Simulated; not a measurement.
Ideal-gas functions of FH$_{4}$OSiSn (`[F][SnH][O][SiH3]`) radical at 600 K and 1 bar, from a frequency run at PBE0-D4/def2-TZVP.

Molar mass 185.83 g/mol, point group C1 (symmetry number 1), electronic degeneracy 2, moments of inertia 76.136, 327.148, 389.387 u Å². Harmonic wavenumbers (cm⁻¹, unscaled): 42, 46, 89, 187, 450, 480, 498, 600, 717, 734, 952, 957, 974, 996, 1725, 2205, 2224, 2226.

Use S(trans) = R[1.5 ln M + 2.5 ln T − 1.1517]; rotational temperatures θ = 24.2544 K / I; S(rot) = R[ln(√π/σ · √(T³/θAθBθC)) + 1.5]; for each mode x = 1.438777 ν̃/T, S = R[x/(eˣ − 1) − ln(1 − e⁻ˣ)] and H = RT x/(eˣ − 1); 1 cm⁻¹ = 0.0119627 kJ/mol; R = 8.31446 J/(mol·K).

Question: By hand: the entropy, in J/(mol·K).

Answer: Translation 188.6. Rotation: θ = 0.3186, 0.0741, 0.0623 K, giving 124.1. Vibration, mode by mode: 27.40, 26.65, 21.17, 15.05, 8.07, 7.59, 7.32, 5.97, 4.76, 4.61, 3.05, 3.02, 2.93, 2.81, 0.69, 0.27, 0.26, 0.25, in all 141.9. Electronic 5.8. Sum 460.4 J/(mol·K).

Question: By hand: H − E and G − E in kJ/mol, counted from the electronic energy.

Answer: Zero-point energy ½ × 16102 × 0.0119627 = 96.3; thermal vibration 37.6; translation, rotation and pV give 4 RT = 20.0. H − E = 153.9 kJ/mol, and G − E = 153.9 − 600 × 460.4/1000 = -122.3 kJ/mol.

Vibration gives 31 % of the entropy, 75.2 J/(mol·K) of it from the modes under 150 cm⁻¹: soft modes count most, and the harmonic formula is weakest for them. The sum counts one conformer and one mirror image; others add a mixing term.

Wall times of runs on this molecule (8 atoms): PBE0-D4/def2-TZVP relaxation, 62 s; PBE0-D4/def2-TZVP vibrational analysis, 68 s. They ran on 4 threads of Intel Xeon 6975P-C. The hosts were shared, and the program was a development build.
